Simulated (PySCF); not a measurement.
# ³³S chemical shifts

- geometry: GFN2-xTB
- NMR shieldings at PBE0/pcSseg-1/GIAO
- code: PySCF 2.14.0 with density-fitted response routines
- averaged over atoms made equivalent by symmetry, fast rotation or ring inversion, one computed conformer, no solvent model, non-relativistic

Shieldings were converted by a linear fit to measured shifts: ³³S: δ = 158.28 − 0.937σ (rms 33.3 ppm, 20 shifts vs sulfate, solution or neat liquid). Occasional misses reach two or three times the rms, and more in compound classes unlike the fitted ones.

Problem. Give the ³³S shifts of `CCS(=O)(=O)N(C)S(=O)(=O)F`, `CCN(S(C)(=O)=O)S(=O)(=O)F`, `[H]/N=C\c1cccs1`.

Solution. 
| compound | environment | δ (ppm) |
| --- | --- | --- |
| [CH3:1][CH2:2][S:3](=[O:4])(=[O:5])[N:6]([CH3:7])[S:8](=[O:9])(=[O:10])[F:11] | S3: sulfonyl sulfur | -18 |
| [CH3:1][CH2:2][S:3](=[O:4])(=[O:5])[N:6]([CH3:7])[S:8](=[O:9])(=[O:10])[F:11] | S8: sulfonyl sulfur | -23 |
| [CH3:1][CH2:2][N:3]([S:4]([CH3:5])(=[O:6])=[O:7])[S:8](=[O:9])(=[O:10])[F:11] | S8: sulfonyl sulfur | -25 |
| [CH3:1][CH2:2][N:3]([S:4]([CH3:5])(=[O:6])=[O:7])[S:8](=[O:9])(=[O:10])[F:11] | S4: sulfonyl sulfur | -35 |
| [H]/N=C\c1cccs1 | aromatic ring sulfur | -90 |

Problem. Match the shifts 52, -117, -527 ppm to `C=Cc1cnsc1`, `CCN=C=S`, `C=Nc1ccsc1`.

Solution. 52: C=Cc1cnsc1 (aromatic ring sulfur); -117: C=Nc1ccsc1 (aromatic ring sulfur); -527: CCN=C=S (thione sulfur).

Cost: 6 timed runs behind this (PBE0/pcSseg-1 NMR shielding; inputs of 10 to 19 atoms) took 9 to 56 s of wall time each (median 20 s), on one thread of Arm Neoverse V1 or Arm Neoverse V2 (where recorded). Some hosts were shared, so the times are rough.
